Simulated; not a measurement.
At+, 84 electrons, occupied as [Hg] 6p4.

Method: scalar-relativistic Kohn-Sham, PBE, spin-unpolarised, spherical densities, finite nucleus; Fermi nuclear charge, rms radius 5.5391 fm; computed with a radial shooting solver on a logarithmic mesh with Libxc functionals.

Energy parts (eV):
| part | energy |
|---|---|
| total | -622040.09 |
| kinetic | 710133.14 |
| electron-nucleus | -1557466.92 |
| Hartree | 236470.73 |
| exchange-correlation | -11177.05 |

Orbitals (lengths in bohr, moments of r in powers of bohr):
orbital  occ.  eigenvalue (eV)      <r>
1s          2        -95866.21  0.01529
2s          2        -17388.77  0.06431
2p          6        -14797.00  0.05883
3s          2        -4249.660   0.1659
3p          6        -3513.933   0.1685
3d         10        -2796.135   0.1528
4s          2        -1007.764   0.3633
4p          6        -766.6963   0.3884
4d         10        -497.7568   0.4064
4f         14        -203.5494   0.4177
5s          2        -195.3468   0.7888
5p          6        -125.8406   0.8949
5d         10         -48.5938    1.121
6s          2         -27.8408    1.922
6p          4         -14.4704    2.476

The highest occupied level is 6p at -14.470 eV. The electron density at the nucleus is 3.807e+06 e/bohr^3 (large components only).

Cost: the calculation behind this needed 0.2 s (wall time) on one thread (processor not recorded).
